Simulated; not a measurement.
`C[O][Zr]([NH2])([O]C)[O]C` + `CCNC` → `CC[N](C)[Zr]([O]C)([O]C)[O]C` + NH₃  (ligand exchange at a Zr–N bond)

Calculated with an electronic-structure code (gas phase, PBE0-D4/def2-TZVP geometries, no zero-point term in ΔE). CCSD(T)/CBS is the MP2 limit (def2-TZVPP, def2-QZVPP) plus CCSD(T) − MP2 in def2-TZVPP, frozen cores. This one scheme is used for every species. DFT in def2-TZVPP. Elements past krypton have def2 core potentials. For Zr outer-core shells are correlated without core-valence functions, which leaves a few kJ/mol of doubt a bond. Each species was taken in one conformer, which may not be the lowest.

`C[O][Zr]([NH2])([O]C)[O]C`:

Cartesian coordinates in Å:
```
C -2.213 1.658 -1.610
O -1.517 0.734 -0.847
Zr -0.279 -0.351 0.155
N -1.382 -1.759 1.159
O 0.673 0.781 1.397
C 1.224 1.423 2.493
O 1.006 -1.298 -0.926
C 2.029 -1.758 -1.740
H -1.947 1.572 -2.670
H -1.993 2.682 -1.284
H -3.293 1.496 -1.518
H -1.062 -2.680 1.427
H -2.339 -1.652 1.464
H 0.935 2.481 2.510
H 0.887 0.964 3.431
H 2.319 1.373 2.464
H 1.881 -1.434 -2.777
H 2.066 -2.853 -1.729
H 3.001 -1.381 -1.400
```

`CCNC`:

```xyz
13

C    -1.760    0.599    0.095
C    -0.511   -0.106   -0.390
N     0.644    0.278    0.393
C     1.849   -0.417    0.006
H    -1.629    1.682    0.057
H    -2.623    0.330   -0.518
H    -1.991    0.323    1.128
H    -0.313    0.168   -1.433
H    -0.675   -1.200   -0.387
H     0.453    0.116    1.374
H     2.672   -0.132    0.665
H     1.759   -1.516    0.021
H     2.127   -0.126   -1.012
```

`CC[N](C)[Zr]([O]C)([O]C)[O]C`:

```xyz
28

C     2.231   -0.908   -0.981
C     1.265   -0.473   -2.066
N     0.024    0.035   -1.536
C    -0.878    0.443   -2.586
Zr   -0.440    0.175    0.463
O    -2.215    0.927    0.524
C    -3.441    1.434    0.928
O    -0.396   -1.577    1.284
C    -0.236   -2.862    1.769
O     0.833    1.314    1.370
C     1.857    2.059    1.926
H     2.493   -0.073   -0.324
H     1.804   -1.708   -0.368
H     3.158   -1.287   -1.416
H     1.067   -1.325   -2.737
H     1.749    0.295   -2.693
H    -1.814    0.824   -2.170
H    -0.442    1.237   -3.211
H    -1.128   -0.395   -3.255
H    -3.312    2.330    1.546
H    -4.046    1.708    0.056
H    -4.002    0.693    1.510
H    -1.208   -3.346    1.920
H     0.293   -2.855    2.729
H     0.341   -3.480    1.069
H     2.732    2.085    1.263
H     1.537    3.093    2.101
H     2.173    1.635    2.887
```

NH₃:

Z-matrix (Å, degrees):
```
N
H 1 1.013
H 1 1.013 2 107.1
H 1 1.013 2 107.1 3 -114.5
```

| level | ΔE (kJ/mol) |
| --- | --- |
| r2SCAN0-D4 | -5.3 |
| CCSD/CBS(def2) | -5.1 |

Q: What does CCSD(T)/CBS give? (An estimate is asked.)

A: the program gave: -11.7 kJ/mol. The listed levels differ from it by 6.4, 6.6 kJ/mol.

Largest T1 diagnostic among the species: 0.016.

The D4 term adds −19.2 kJ/mol with B3LYP and −11.8 kJ/mol with PBE0; it sums over pairs of atoms, weighted by their polarisabilities, and B3LYP, whose exchange is more repulsive, gets the larger term. Leaving LDA and LC-ωPBE aside and taking each functional with its dispersion term where it has one, the values, not all of them listed here, spread over 12.1 kJ/mol, from revPBE-D4 to B2PLYP. LDA lies −14.5 kJ/mol from PBE without D4. At CCSD(T), def2-SVP lies −4.5 kJ/mol from the extrapolated value and def2-TZVPP −2.6 kJ/mol.

B3LYP here is the variant with VWN-RPA as its local correlation; programs differ in this.

CCSD(T)/CBS has its own doubt, a few kJ/mol and more with outer-core shells, so smaller differences from it don't rank the levels.

Wall times of runs on species here (4 to 28 atoms): revPBE-D4/def2-TZVPP single point (4 runs), 0.56 to 6.5 s each on 2 to 11 threads, plus one NVIDIA H100 GPU for 2 of the runs; PBE-D4/def2-TZVPP single point (4 runs), 1.1 to 6 s each on 2 to 11 threads, plus one NVIDIA H100 GPU for 2 of the runs; r2SCAN0-D4/def2-TZVPP single point (4 runs), 0.86 to 9 s each on 2 to 11 threads, plus one NVIDIA H100 GPU for 2 of the runs; CCSD(T)/def2-QZVPP single point, 10 s on 2 threads; PBE0-D4/def2-TZVP relaxation (4 runs), 2.4 s to 2 min each on 2 to 11 threads, plus one NVIDIA H100 GPU for 2 of the runs; CCSD(T)/def2-TZVPP single point (4 runs), 1.6 s to 2 min each on 2 to 11 threads, plus one NVIDIA H100 GPU for 2 of the runs. The processor was AMD EPYC 7R13 (where recorded). Some hosts and some GPUs were shared with other jobs. The program was a development build.
